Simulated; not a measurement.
Th28+, configuration [Kr] 4d10 4f14 5s2. All-electron calculation, non-relativistic Kohn-Sham, PBE, spin-polarised, spherical densities, point nucleus; relativity is left out, which matters for an element this heavy. Program: a radial shooting solver on a logarithmic mesh with Libxc functionals.

Normalised radial functions P(r) = r R(r), r in bohr:

```
   r/bohr * 5s (the largest magnitude, 1.45, reaches the edge; | marks zero)
0.0009424                             |*
 0.001395                             | *
 0.002064                             |  *
 0.003055                             |  *
 0.004521                             |   *
 0.006744                             |    *
 0.009981                             |    *
  0.01477                             |   *
  0.02186                             *
  0.03235                       *     |
  0.04788                    *        |
  0.07142                          *  |
   0.1057                             |        *
   0.1564                             |         *
   0.2315                    *        |
   0.3426              *              |
   0.5111                             |             *
   0.7564                             |                          *
    1.119                             |         *
    1.657                             |*
```

5s: eigenvalue -847.80 eV, 4 radial nodes at r = 0.0213, 0.0790, 0.195, 0.430 bohr, <r> = 0.705 bohr, 90 % of the charge inside 0.978 bohr.

The calculation behind this needed 0.17 s (wall time) on one thread (processor not recorded).
